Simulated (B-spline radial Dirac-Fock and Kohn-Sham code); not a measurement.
# Photoemission from Bh at Ag Lα (2984.4 eV), detector at θ = 30°, φ = 0°

System: neutral bohrium, configuration [Rn] 5f14 6d5 7s2 (predicted ground configuration). Model: Dirac-Hartree-Slater photoionisation with a Latter tail; cross sections with all multipoles, angular parameters from the dipole term and its interference with E2. Program: a radial atomic solver. Thresholds are orbital energies of the model. For linearly polarised light dσ/dΩ = σ/(4π) [1 + β P₂(cos θ) + (δ + γ cos²θ) sin θ cos φ], with θ from the polarisation vector and φ the angle between the beam and the projection of the electron momentum on the plane normal to the polarisation. The dipole factor is 1 + βP₂ and the non-dipole term is the rest of the bracket. Open shells are filled statistically over j.

Input of the calculation (task.json; shells as n, l, electrons):

```json
{"items": [{
  "Z": 107,
  "q": 0,
  "cfg": [[1, 0, 2], [2, 0, 2], [2, 1, 6], [3, 0, 2], [3, 1, 6], [3, 2, 10], [4, 0, 2], [4, 1, 6], [4, 2, 10], [4, 3, 14], [5, 0, 2], [5, 1, 6], [5, 2, 10], [5, 3, 14], [6, 0, 2], [6, 1, 6], [6, 2, 5], [7, 0, 2]],
  "A": 270,
  "rrms": 5.9733,
  "do": "xps",
  "hv": [56.4, 60.2, 80, 94.0, 100, 113.0, 247.0, 263.0, 280.0, 300, 353.0, 397.0, 400, 733.0, 987.0, 1140.0, 1480.0, 2440.0, 2984.4, 3730.0, 6000, 6290.0, 6800.0, 7820.0, 7970.0, 8080.0, 9100.0, 9251.7, 12000]
}]}
```

Command: `python xray2_run.py task.json out`

| subshell | threshold (eV) | σ (kb) | β | γ | δ | dipole factor | non-dipole term | dσ/dΩ (kb/sr) |
| --- | --- | --- | --- | --- | --- | --- | --- | --- |
| 4s | 2505.9 | 11.0 | 0.87 | 1.17 | 0.021 | 1.544 | +0.449 | 1.75 |
| 4p1/2 | 2291.1 | 8.91 | 0.58 | 0.96 | 0.134 | 1.360 | +0.426 | 1.27 |
| 4p3/2 | 1720.8 | 52.5 | 0.94 | 0.44 | 0.036 | 1.590 | +0.185 | 7.41 |
| 4d3/2 | 1381.1 | 74.7 | 0.83 | 0.05 | 0.015 | 1.518 | +0.027 | 9.19 |
| 4d5/2 | 1284.1 | 108 | 1.18 | -0.01 | 0.010 | 1.739 | +0.003 | 15.0 |
| 4f5/2 | 835.7 | 97.1 | 1.03 | 0.14 | 0.086 | 1.644 | +0.097 | 13.5 |
| 4f7/2 | 807.5 | 120 | 1.04 | 0.17 | 0.088 | 1.648 | +0.108 | 16.8 |
| 5s | 620.2 | 4.31 | 1.18 | 0.94 | 0.001 | 1.737 | +0.352 | 0.717 |
| 5p1/2 | 526.2 | 3.93 | 1.37 | 0.90 | -0.038 | 1.855 | +0.317 | 0.680 |
| 5p3/2 | 368.4 | 15.9 | 1.29 | 0.27 | -0.011 | 1.806 | +0.095 | 2.40 |
| 5d3/2 | 229.9 | 17.7 | 1.15 | -0.02 | 0.005 | 1.720 | -0.007 | 2.42 |
| 5d5/2 | 206.8 | 24.9 | 1.40 | -0.04 | 0.007 | 1.876 | -0.013 | 3.69 |
| 5f5/2 | 46.61 | 13.5 | 1.15 | 0.26 | 0.082 | 1.717 | +0.138 | 1.99 |
| 5f7/2 | 42.24 | 16.5 | 1.14 | 0.29 | 0.083 | 1.710 | +0.149 | 2.44 |
| 6s | 103.3 | 1.07 | 1.24 | 0.86 | -0.001 | 1.777 | +0.322 | 0.178 |
| 6p1/2 | 71.61 | 0.871 | 1.46 | 0.76 | -0.040 | 1.912 | +0.265 | 0.151 |
| 6p3/2 | 42.37 | 2.78 | 1.34 | 0.22 | -0.013 | 1.839 | +0.077 | 0.424 |
| 6d3/2 | 8.26 | 0.779 | 1.20 | -0.03 | 0.006 | 1.749 | -0.008 | 0.108 |
| 6d5/2 | 6.35 | 0.965 | 1.43 | -0.04 | 0.007 | 1.894 | -0.011 | 0.145 |
| 7s | 9.20 | 0.117 | 1.25 | 0.85 | -0.001 | 1.784 | +0.317 | 0.0196 |
